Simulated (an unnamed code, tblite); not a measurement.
Cost and result up the ladder for trans-[Co(H2O)2(CN)4]- (C₄H₄CoN₄O₂⁻) (15 atoms). Total charge -1; singlet. Geometry: PBE-D4/def2-SVP.

```xyz
15

Co   -0.0001    0.0003   -0.0002
O     1.2344    1.5627   -0.2280
H     1.2605    1.5292   -1.2156
H     2.0572    1.0823    0.0351
O    -1.2365   -1.5608    0.2299
H    -2.0589   -1.0782   -0.0309
H    -1.2596   -1.5264    1.2177
C    -0.1950    0.2283    1.8845
N    -0.4399    0.1751    3.0390
C     0.1971   -0.2279   -1.8851
N     0.4452   -0.1756   -3.0389
C     1.5899   -1.0130    0.2969
N     2.6790   -1.4393    0.4628
C    -1.5911    1.0114   -0.2995
N    -2.6822    1.4319   -0.4679
```

The unnamed code on 4 threads of AMD EPYC 7R43 on a shared host; xTB runs through tblite. Times are rough, summed over both states, and most runs start from the orbitals of an earlier one. No level here is sound enough to serve as a yardstick. The other state is a doublet.

The xTB rows come from tblite.

Raw xTB energies of ions are shifted by several eV.

```tsv
level	functions	wall time	vertical IE (eV)	remarks
GFN2-xTB	53	–	8.85	–
GFN1-xTB	57	–	10.17	–
PBE-D4/def2-TZVPD	460	76 s	5.62	restricted SCF unstable in HF (-1 singlet)
r2SCAN-D4/def2-TZVPD (with forces)	460	2 min	5.81	restricted SCF unstable in HF (-1 singlet)
```
